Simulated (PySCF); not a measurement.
A survey of 15N NMR shifts

Theoretical values (PySCF 2.14.0 with density-fitted response routines): coordinates at the GFN2-xTB level, GIAO PBE0/pcSseg-1 shieldings. Rapidly exchanging positions averaged, relativity neglected, isolated molecule, one conformer.

Shieldings were converted by a linear fit to measured shifts: 15N: δ = -148.07 − 0.921σ (rms 6.3 ppm, 71 shifts vs CH3NO2, solution or neat liquid). Occasional misses reach two or three times the rms, and more in compound classes unlike the fitted ones.

Question: Give the 15N shifts of `CCN1C[C@H](OC)C(C)=N1`, `C#CC[Si@@](C)(C#N)NC=O`, `N#CCCc1cnoc1[SiH3]`, `O[SiH2]c1ccncc1`.

Answer: 
| compound | environment | δ (ppm) |
| --- | --- | --- |
| [CH3:1][CH2:2][N:3]1[CH2:4][C@H:5]([O:6][CH3:7])[C:8]([CH3:9])=[N:10]1 | N10: imine nitrogen | -42.9 |
| [CH3:1][CH2:2][N:3]1[CH2:4][C@H:5]([O:6][CH3:7])[C:8]([CH3:9])=[N:10]1 | N3: nitrogen bonded to O or N | -262.9 |
| [CH:1]#[C:2][CH2:3][Si@@:4]([CH3:5])([C:6]#[N:7])[NH:8][CH:9]=[O:10] | N7: nitrile nitrogen | -62.8 |
| [CH:1]#[C:2][CH2:3][Si@@:4]([CH3:5])([C:6]#[N:7])[NH:8][CH:9]=[O:10] | N8: amide-type nitrogen | -273.6 |
| [N:1]#[C:2][CH2:3][CH2:4][c:5]1[cH:6][n:7][o:8][c:9]1[SiH3:10] | N7: pyridine-type nitrogen of an azole | 13.0 |
| [N:1]#[C:2][CH2:3][CH2:4][c:5]1[cH:6][n:7][o:8][c:9]1[SiH3:10] | N1: nitrile nitrogen | -114.5 |
| O[SiH2]c1ccncc1 | pyridine-type ring nitrogen | -55.8 |

Question: Match the shifts -55.2, -81.1, -115.7, -274.2 ppm to `N#C[C@@H]1C=C[SiH2]OC1`, `NC(=O)[Si@H]1CC[SiH2]O1`, `C/C=C\[Si@@H](C#N)C=O`, `[SiH3]Oc1ccncc1`.

Answer: -55.2: C/C=C\[Si@@H](C#N)C=O (nitrile nitrogen); -81.1: [SiH3]Oc1ccncc1 (pyridine-type ring nitrogen); -115.7: N#C[C@@H]1C=C[SiH2]OC1 (nitrile nitrogen); -274.2: NC(=O)[Si@H]1CC[SiH2]O1 (amide-type nitrogen).

Timing: 8 timed runs behind this (PBE0/pcSseg-1 NMR shielding; inputs of 15 to 24 atoms) needed 23 s to 2.4 min of wall time each (median 76 s), on one thread of various Arm Neoverse and Intel Xeon processors (where recorded). Some hosts were shared with other jobs, which can slow a run.
